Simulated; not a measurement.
Reactions of C₂H₇AlFN, SMILES `C[NH][Al]([CH3])[F]`.

Gas-phase electronic energies from the program, PBE0-D4/def2-TZVP geometries. CBS: MP2 limit from def2 TZ/QZ plus the TZ coupled-cluster correction, frozen cores. This one scheme is used for every species. Functionals use def2-TZVPP. def2 core potentials past Kr. For Br, Ge, Mo outer-core shells are correlated without core-valence functions, which leaves a few kJ/mol of doubt a bond. Scalar relativity is left out up to krypton. Each species was taken in one conformer, which may not be the lowest.

```tsv
reaction	CCSD(T)/CBS(def2) (kcal/mol)
`C[NH][Al]([CH3])[F]` + `CB[SiH2]N` → `CB(C)[SiH2]N` + `C[NH][AlH][F]`	0.0
`C[NH][Al]([CH3])[F]` + `C#C[SiH2]CC` → `C#[C][Al]([CH3])[NH]C` + `CC[SiH2]F`	6.7
`C[NH][Al]([CH3])[F]` + `BBC` → `C[BH][Al]([CH3])[F]` + `BNC`	-8.8
`C[NH][Al]([CH3])[F]` + `C1=C[SiH2]O1` → `C[NH][AlH][F]` + `C[SiH]1C=CO1`	?
`C[NH][Al]([CH3])[F]` + `C[NH][GeH2][Cl]` → `C[NH][Al]([F])[Cl]` + `C[NH][GeH2][CH3]`	?
`C[NH][Al]([CH3])[F]` + `OCC#CS` → `[CH3][Al]([OH])[F]` + `CNCC#CS`	-18.7
`C[NH][Al]([CH3])[F]` + `F[SiH](F)Br` → `[CH3][Al]([F])[F]` + `CN[SiH](F)Br`	-6.0
`C[NH][Al]([CH3])[F]` + `CF` → `[CH3][Al]([F])[CH2]F` + CH₃NH₂	27.8
`C[NH][Al]([CH3])[F]` + `[O]=[Mo]([OH])([OH])([Cl])[Cl]` → `C[O][Mo](=[O])([OH])([Cl])[Cl]` + `C[NH][AlH][F]`	?
`C[NH][Al]([CH3])[F]` + `[OH][Al]([F])[Cl]` → `C[NH][Al]([CH3])[Cl]` + `[OH][Al]([F])[F]`	-0.6
```

Fill in the missing values. (An estimate is asked.)

The calculation gave: `C[NH][Al]([CH3])[F]` + `C1=C[SiH2]O1` → `C[NH][AlH][F]` + `C[SiH]1C=CO1`: -1.8 kcal/mol; `C[NH][Al]([CH3])[F]` + `C[NH][GeH2][Cl]` → `C[NH][Al]([F])[Cl]` + `C[NH][GeH2][CH3]`: -13.5 kcal/mol; `C[NH][Al]([CH3])[F]` + `[O]=[Mo]([OH])([OH])([Cl])[Cl]` → `C[O][Mo](=[O])([OH])([Cl])[Cl]` + `C[NH][AlH][F]`: +17.7 kcal/mol.

Largest T1 diagnostic: 0.024, for `[O]=[Mo]([OH])([OH])([Cl])[Cl]`.

Wall-clock times of runs on species here (5 to 15 atoms): PBE0-D4/def2-TZVPP single point (29 runs), 0.55 to 8 s each on 2 to 4 threads, plus one NVIDIA H100 GPU for one of the runs; PBE0-D4/def2-TZVP vibrational analysis (23 runs), 7.5 s to 3.3 min each on 2 to 4 threads, plus one NVIDIA H100 GPU for 2 of the runs. They ran on various AMD EPYC, Arm Neoverse and Intel Xeon processors (where recorded). Some hosts and some GPUs were shared, and the program was a development build.
